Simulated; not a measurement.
Q: Isoelectronic series with 85 electrons, all held in the configuration [Hg] 6p5, which need not be the ground one along the series. Method: scalar-relativistic Kohn-Sham, r2SCAN, spin-unpolarised, spherical densities, finite nucleus; meta-GGA in the generalised Kohn-Sham scheme; Fermi nuclear charge, rms radius of each element as measured or else 0.836 A^(1/3) + 0.57 fm; computed with a radial shooting solver on a logarithmic mesh with Libxc functionals. Total energies (hartree) and mean radii <r> (bohr):

ion    E (hartree)      6p      6s      5d      5p
At     -22862.6615   2.618   1.971   1.122  0.8961
Fr2+   -24250.3454   2.142   1.747   1.032  0.8482
Ac4+   -25691.5659   1.868   1.577  0.9578  0.8047
Pa6+   -27186.9056   1.676   1.443  0.8953  0.7654
Am10+  -30345.1369   1.413   1.242  0.7949  0.6969
Bk12+  -32012.7189   1.316   1.163  0.7538  0.6670
Es14+  -33740.2013   1.233   1.094  0.7171  0.6395
Md16+  -35530.2578   1.162   1.033  0.6842  0.6141
Lr18+  -37384.9815   1.099  0.9789  0.6545  0.5906
Db20+  -39307.5086   1.044  0.9299  0.6274  0.5688
Bh22+  -41300.1359  0.9941  0.8853  0.6026  0.5485
Mt24+  -43365.1418  0.9493  0.8446  0.5798  0.5295
Rg26+  -45506.6386  0.9086  0.8071  0.5588  0.5117
Mc30+  -50033.8291  0.8372  0.7401  0.5211  0.4793
Ts32+  -52427.9434  0.8057  0.7100  0.5042  0.4646

Estimate the row of Np8+.

A: E (hartree) -28737.8057; 6p 1.530; 6s 1.334; 5d 0.8416; 5p 0.7296.

Run times: 16 timed runs behind this took 0.13 to 0.16 s of wall time each (median 0.14 s), on one thread (processor not recorded).
